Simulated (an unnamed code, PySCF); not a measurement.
Isomers of H8N2Si2. All species are isolated molecules in the gas phase. One relaxed conformer stands for each flexible species; it need not be the lowest. Strings in code marks are SMILES.

Quantity: electronic energy of isomers of H8N2Si2 relative to `N[SiH2]N[SiH3]`, in kJ/mol.

Level 1: B3LYP-D3(BJ)/def2-TZVP // PBE0-D4/def2-TZVP (PySCF)
Level 2: PBE-D3(BJ)/def2-TZVP // PBE0-D4/def2-TZVP (PySCF)
Level 3: PBE0-D4/def2-TZVP (PySCF)
Level 4: frozen-core MP2/cc-pVTZ // PBE0-D4/def2-TZVP (unnamed code)

| species | level 2 | level 3 | level 4 |
|---|---|---|---|
| `N[SiH](N)[SiH3]` | 43.3 | 51.1 | 68.2 |
| `N[SiH2][SiH2]N` | 65.3 | 72.4 | 89.1 |

**Question.** What does level 1 give for each?

**Answer.** 
- `N[SiH](N)[SiH3]`: 62.3
- `N[SiH2][SiH2]N`: 82.8
